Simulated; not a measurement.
`CN[SiH2]S` + `NCC(=O)[SeH]` → `CN[SiH2]CN` + `O=C(S)[SeH]`  (redistribution)

Calculated with an electronic-structure code (gas phase, PBE0-D4/def2-TZVP geometries, no zero-point term in ΔE). CBS: MP2 limit from def2 TZ/QZ plus the TZ coupled-cluster correction, frozen cores. Functionals use def2-TZVPP. B3LYP here is the variant with VWN-RPA as its local correlation; programs differ in this. For Se outer-core shells are correlated without core-valence functions, which leaves a few kJ/mol of doubt a bond. Scalar relativity is left out up to krypton. One conformer a species, not always the lowest.

(1) Is it downhill or uphill in electronic energy at CCSD(T)/CBS, and by how much? (An estimate is asked.)

(2) What do these levels give: B3LYP-D4, B2PLYP, PBE, PBE0, B3LYP, HF/def2-TZVPP, SCS-MP2/def2-TZVPP, HF/def2-QZVPP, MP2/def2-QZVPP, HF/CBS(def2), MP2/CBS(def2), CCSD/CBS(def2)? (Estimate.)

Largest T1 diagnostic among the species: 0.015.

## Answers

(1) The calculation gave: Uphill: ΔE = +96.0 kJ/mol.

(2) Computed: B3LYP-D4 88.5, B2PLYP 93.4, PBE 88.9, PBE0 97.1, B3LYP 92.4, HF/def2-TZVPP 113.2, SCS-MP2/def2-TZVPP 95.2, HF/def2-QZVPP 112.4, MP2/def2-QZVPP 95.0, HF/CBS(def2) 112.3, MP2/CBS(def2) 95.4, CCSD/CBS(def2) 99.6 kJ/mol.

The D4 term adds −3.9 kJ/mol with B3LYP and −2.1 kJ/mol with PBE0; it sums over pairs of atoms, weighted by their polarisabilities, and B3LYP, whose exchange is more repulsive, gets the larger term. From PBE to PBE0 (25 % exact exchange), in def2-TZVPP and without D4, ΔE moves by +8.2 kJ/mol.

Wall times of runs on species here (6 to 15 atoms): PBE0-D4/def2-TZVPP single point (4 runs), 1.9 to 4.8 s each; MP2/def2-QZVPP single point (4 runs), 13 to 44 s each; PBE0-D4/def2-TZVP relaxation (4 runs), 15 to 57 s each; CCSD(T)/def2-TZVPP single point (4 runs), 51 s to 20 min each. They ran on 2 to 4 threads of various Arm Neoverse and Intel Xeon processors. The hosts were shared with other jobs. The program was a development build.
